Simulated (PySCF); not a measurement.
# [Sm(MeCN)]3+ at several levels of theory

Computed with PySCF 2.14.0 (density fitting, no spin-orbit coupling) at the geometry relaxed with r2SCAN:

```xyz
7
[Sm(MeCN)]3+ (singlet in the valence; each metal's 4f electrons, 5 of them, lie in its core potential, out of spins and levels)
Sm    0.0000    0.0000   -0.5071
N     0.0000    0.0000    1.6815
C     0.0000    0.0000    2.8748
C    -0.0001    0.0000    4.2723
H    -1.0490    0.0000    4.6579
H     0.5244   -0.9084    4.6580
H     0.5244    0.9084    4.6580
```

```json
{"level": "r2SCAN", "basis": "Sm lcecp-1-SVP with ECP51, N def2-SVP, C def2-SVP, H def2-SVP", "state": "singlet", "HOMO (eV)": "-23.05", "gap (eV)": "4.23", "charge on Sm1 (e)": "2.36", "population of f-type functions on Sm1 (polarisation alone where 4f lies in the core)": "0.03", "dipole about the centre of mass (D)": "5.61", "largest force component (eV/Å)": "0.01"}
{"level": "TPSSh", "basis": "the same", "state": "singlet", "HOMO (eV)": "-23.38", "gap (eV)": "4.53", "charge on Sm1 (e)": "2.36", "population of f-type functions on Sm1 (polarisation alone where 4f lies in the core)": "0.03", "dipole about the centre of mass (D)": "5.49", "largest force component (eV/Å)": "0.45"}
{"level": "PBE", "basis": "the same", "state": "singlet", "HOMO (eV)": "-22.87", "gap (eV)": "3.48", "charge on Sm1 (e)": "2.28", "population of f-type functions on Sm1 (polarisation alone where 4f lies in the core)": "0.03", "dipole about the centre of mass (D)": "6.23", "largest force component (eV/Å)": "1.09"}
{"level": "TPSS", "basis": "the same", "state": "singlet", "HOMO (eV)": "-22.92", "gap (eV)": "3.73", "charge on Sm1 (e)": "2.33", "population of f-type functions on Sm1 (polarisation alone where 4f lies in the core)": "0.03", "dipole about the centre of mass (D)": "5.82", "largest force component (eV/Å)": "0.53"}
{"level": "r2SCAN", "basis": "Sm lcecp-1-TZVP with ECP51, N def2-TZVP, C def2-TZVP, H def2-TZVP", "state": "singlet", "HOMO (eV)": "-23.00", "gap (eV)": "4.19", "charge on Sm1 (e)": "2.47", "population of f-type functions on Sm1 (polarisation alone where 4f lies in the core)": "0.03", "dipole about the centre of mass (D)": "5.68", "largest force component (eV/Å)": "0.70"}
```

In the lcecp rows the 4f levels are missing from HOMO and gap, and the state counts the valence alone.

Charges are Mulliken's, which hang on the basis. The relaxation used the grid (50, 194), these runs (75, 302) or, all-electron (x2c bases, spin-free X2C Hamiltonian), (99, 590).

Task: What does BLYP with Sm lcecp-1-SVP with ECP51, N def2-SVP, C def2-SVP, H def2-SVP give here?

Result: state singlet, HOMO (eV) -22.72, gap (eV) 3.35, charge on Sm1 (e) 2.27, population of f-type functions on Sm1 (polarisation alone where 4f lies in the core) 0.03, dipole about the centre of mass (D) 6.18, largest force component (eV/Å) 0.94. Time: 4.2 s on 2 threads of Arm Neoverse V1, on a shared host, from an already converged density.

In the first row's basis the gap widens with exact exchange: 3.3 to 4.2 eV for BLYP, PBE, TPSS, r2SCAN (none); 4.5 eV for TPSSh (a fixed share).

No frequency check is given that shows the relaxed geometry to be a minimum. An lcecp potential fixes the number of 4f electrons, so in runs with it no electron can move into or out of that shell.
